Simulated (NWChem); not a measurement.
```
         SMILES   formula       geometry optimised at
-  ------------  --------  --------------------------
A       [Cs][F]       CsF       PBE0-D3(BJ)/def2-TZVP
B  C[O][Cd][SH]   CH4CdOS               PBE0/def2-SVP
C  N[SiH](Cl)Cl  SiNH3Cl2  B3LYP/6-31G* (spherical d)
D   F[SiH](N)Cl  SiNH3ClF  B3LYP/6-31G* (spherical d)
```

Task: Rank by vertical ionisation energy (ΔSCF), lowest first, as NWChem gives it at PBE/def2-SVP; def2 core potentials past Kr. Flexible species stand in one conformer each, which need not be the lowest.

Result: B (8.60 eV), A (9.50 eV), C (9.83 eV), D (10.18 eV)
